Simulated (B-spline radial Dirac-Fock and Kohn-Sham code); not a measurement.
**Subshell photoionisation cross sections of Rf against photon energy**

System: neutral rutherfordium in the configuration [Rn] 5f14 6d2 7s2 (predicted ground configuration).

Method: Dirac-Hartree-Slater photoionisation with all multipoles and Dirac-Fock thresholds. Computed with an atomic code on a B-spline grid. Values are in kb per electron; a dash marks an energy below the computed threshold.

```
hν (eV)   3p1/2    3d5/2     4f7/2     5d5/2     6p1/2
   65.4       –        –         –         –      1740
     72       –        –         –         –      1320
     80       –        –         –         –       954
    118       –        –         –         –       286
    252       –        –         –      67.8      30.3
    258       –        –         –      61.1      28.3
    441       –        –         –      27.5      6.50
    444       –        –         –      27.5      6.39
    760       –        –      29.0      25.1      2.11
   4180       –        –      4.23      1.81     0.262
   7610       –     9.74     0.506     0.426     0.108
   8150    5.18     7.94     0.391     0.356    0.0963
   8400    5.04     7.26     0.349     0.328    0.0916
  10000    4.15     4.26     0.179     0.204    0.0683
  13100    2.83     1.81    0.0615    0.0941    0.0423
  14000    2.55     1.46    0.0470    0.0773    0.0374
  22900    1.04    0.279   0.00604    0.0166    0.0142
  27000   0.746    0.157   0.00298   0.00967    0.0100
  28200   0.681    0.135   0.00247   0.00837   0.00913
  30400   0.580    0.103   0.00178   0.00650   0.00775
  41900   0.284   0.0324  0.000432   0.00215   0.00377
  50000   0.188   0.0169  0.000196   0.00115   0.00250
  56800   0.139   0.0105  0.000111  0.000730   0.00185
  86200  0.0495  0.00221  1.70e-05  0.000160  0.000664
```

At 86200 eV the multipoles beyond E1 give 18.3 % of 3p1/2, 48.8 % of 3d5/2, 65.2 % of 4f7/2, 47.8 % of 5d5/2, 18.1 % of 6p1/2.

Run: 16 s of CPU time on 1 thread of Intel(R) Xeon(R) Platinum 8259CL CPU @ 2.50GHz (shared host), peak memory 0.52 GiB.
